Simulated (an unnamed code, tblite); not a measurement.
Forces on SnH2Me(nBu) (C₅H₁₄Sn) at its r2SCAN-D4/def2-SVP geometry. Charge 0, multiplicity 1.

In the def2 sets Sn takes a core potential; there is no spin–orbit coupling. The xTB rows come from tblite. Another isomer (singlet) lies 0.48 eV lower at PBE0-D4/def2-TZVP; other spin states weren't run for this one.

GFN1-xTB (tblite), largest force 0.60 eV/Å:

```xyz
20
positions Å, forces eV/Å
C    -0.039    3.643   -0.811    0.044    0.470    0.144
C     0.205    0.197    0.049    0.177    0.157    0.489
C     0.146   -1.262   -0.405   -0.341   -0.046   -0.465
C     0.537   -2.277    0.678    0.564   -0.197    0.032
C    -0.395   -2.297    1.885   -0.438    0.058    0.369
Sn   -0.255    1.617   -1.526   -0.083   -0.277   -0.322
H     0.813    1.353   -2.852   -0.324    0.064    0.245
H    -1.869    1.363   -2.072    0.404    0.059    0.034
H    -0.245    4.359   -1.620    0.100   -0.297    0.394
H     0.986    3.806   -0.446   -0.498   -0.025   -0.156
H    -0.743    3.830    0.014    0.353   -0.038   -0.381
H     1.212    0.446    0.432   -0.428   -0.218   -0.133
H    -0.502    0.393    0.873    0.306   -0.213   -0.312
H    -0.874   -1.501   -0.765    0.276    0.140    0.173
H     0.811   -1.406   -1.276   -0.116    0.075    0.321
H     0.566   -3.283    0.222   -0.110    0.269    0.086
H     1.571   -2.066    1.010   -0.304    0.013   -0.018
H    -0.102   -3.078    2.604    0.004    0.200   -0.299
H    -0.389   -1.337    2.425    0.060   -0.253   -0.232
H    -1.436   -2.500    1.580    0.354    0.061    0.032
```

GFN2-xTB (tblite), largest force 0.55 eV/Å:

```
C 0.032 0.513 0.100
C 0.143 -0.179 0.387
C -0.245 -0.052 -0.258
C 0.429 -0.105 0.007
C -0.368 0.054 0.314
Sn -0.086 -0.171 -0.306
H -0.320 0.057 0.194
H 0.374 0.054 -0.007
H 0.114 -0.286 0.450
H -0.487 -0.024 -0.162
H 0.342 -0.035 -0.382
H -0.378 -0.222 -0.134
H 0.275 -0.214 -0.310
H 0.359 0.157 0.226
H -0.162 0.101 0.376
H -0.121 0.342 0.121
H -0.379 0.018 -0.045
H -0.038 0.272 -0.343
H 0.063 -0.358 -0.275
H 0.453 0.080 0.048
```

PBE-D4/def2-TZVP (unnamed code), largest force 0.16 eV/Å:

```
C 0.017 0.145 0.053
C 0.032 0.039 0.152
C -0.046 -0.016 -0.137
C 0.133 -0.082 -0.024
C -0.088 0.008 0.114
Sn 0.022 -0.005 0.079
H 0.053 -0.015 -0.069
H -0.080 -0.014 -0.031
H 0.012 -0.061 0.051
H -0.073 -0.021 -0.030
H 0.048 -0.025 -0.061
H -0.071 -0.014 -0.046
H 0.049 -0.012 -0.075
H 0.057 0.020 0.030
H -0.033 0.010 0.049
H -0.008 0.049 0.020
H -0.061 -0.001 -0.014
H -0.012 0.036 -0.037
H -0.001 -0.049 -0.035
H 0.052 0.009 0.012
```

Wall-clock times with 20 atoms in the input: PBE-D4/def2-TZVP single point in the unnamed code, 4.1 s on 4 threads, on Arm Neoverse V2. The hosts were shared, and the unnamed code was a development build.
